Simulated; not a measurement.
Reactions of C4H6BF (`C=C=C(F)BC`).

Gas-phase electronic energies from the program, PBE0-D4/def2-TZVP geometries. CCSD(T)/CBS adds triple-zeta CCSD(T) − MP2 to the extrapolated MP2 energy (def2 sets, frozen cores). This one scheme is used for every species. DFT in def2-TZVPP. For Se outer-core shells are correlated without core-valence functions, which leaves a few kJ/mol of doubt a bond. Scalar relativity is left out up to krypton. Each species was taken in one conformer, which may not be the lowest.

```
                                                     reaction  CCSD(T)/CBS(def2) (kJ/mol)
            `C=C=C(F)BC` + `CC(=O)O` → `CBOC(C)=O` + `C=C=CF`                         -69
                     `C=C=C(F)BC` + CH₃OH → `CBOC` + `C=C=CF`                           ?
            `C=C=C(F)BC` + `OC=[Se]` → `CBOC=[Se]` + `C=C=CF`                         -83
                      `C=C=C(F)BC` + `CF` → `CBCF` + `C=C=CF`                           ?
`C=C=C(F)BC` + `O[SiH2][SiH3]` → `CBO[SiH2][SiH3]` + `C=C=CF`                         -97
            `C=C=C(F)BC` + `CN(C)C` → `CBN(C)C` + `C=C=C(C)F`                        -146
```

Q: Fill in the missing values. (Best estimate.)

A: the program gave: `C=C=C(F)BC` + CH₃OH → `CBOC` + `C=C=CF`: -107.7 kJ/mol; `C=C=C(F)BC` + `CF` → `CBCF` + `C=C=CF`: +42.6 kJ/mol.

Largest T1 diagnostic: 0.017, for `CBOC=[Se]`.

Wall-clock times of runs on species here (5 to 15 atoms): PBE0-D4/def2-TZVPP single point (15 runs), 0.55 to 5.5 s each on 2 to 4 threads; PBE0-D4/def2-TZVP vibrational analysis (13 runs), 7.5 s to 4.1 min each on 2 to 4 threads, plus one NVIDIA H100 GPU for one of the runs. They ran on various AMD EPYC, Arm Neoverse and Intel Xeon processors (where recorded). Some hosts and some GPUs were shared, so the times are rough. The program was a development build.
